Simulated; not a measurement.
Reactions of CH₅NSi₂, SMILES `[SiH3][SiH]1C=N1`.

Gas-phase electronic energies from the program, PBE0-D4/def2-TZVP geometries. CCSD(T)/CBS is the MP2 limit (def2-TZVPP, def2-QZVPP) plus CCSD(T) − MP2 in def2-TZVPP, frozen cores. This one scheme is used for every species. Functionals use def2-TZVPP. For Br outer-core shells are correlated without core-valence functions, which leaves a few kJ/mol of doubt a bond. Scalar relativity is left out up to krypton. Each species was taken in one conformer, which may not be the lowest.

```json
{"reaction": "`[SiH3][SiH]1C=N1` + CH₃OH → `CO[SiH]1C=N1` + SiH₄", "CCSD(T)/CBS(def2) (kJ/mol)": "-89"}
{"reaction": "`[SiH3][SiH]1C=N1` + H–F → `F[SiH]1C=N1` + SiH₄", "CCSD(T)/CBS(def2) (kJ/mol)": "?"}
{"reaction": "`[SiH3][SiH]1C=N1` + NH₃ → `N[SiH]1C=N1` + SiH₄", "CCSD(T)/CBS(def2) (kJ/mol)": "-53"}
{"reaction": "`[SiH3][SiH]1C=N1` + `CBr` → `BrC[SiH]1C=N1` + SiH₄", "CCSD(T)/CBS(def2) (kJ/mol)": "9"}
```

Fill in the missing values. (Estimate.)

Computed: `[SiH3][SiH]1C=N1` + H–F → `F[SiH]1C=N1` + SiH₄: -122.5 kJ/mol.

Largest T1 diagnostic: 0.017, for `[SiH3][SiH]1C=N1`.

Wall times of runs on species here (2 to 10 atoms): PBE0-D4/def2-TZVPP single point (10 runs), 0.15 to 3.5 s each on 2 to 4 threads; PBE0-D4/def2-TZVP vibrational analysis (8 runs), 1.2 s to 2.5 min each on 2 threads. They ran on various AMD EPYC, Arm Neoverse and Intel Xeon processors (where recorded). Some hosts were shared, and the program was a development build.
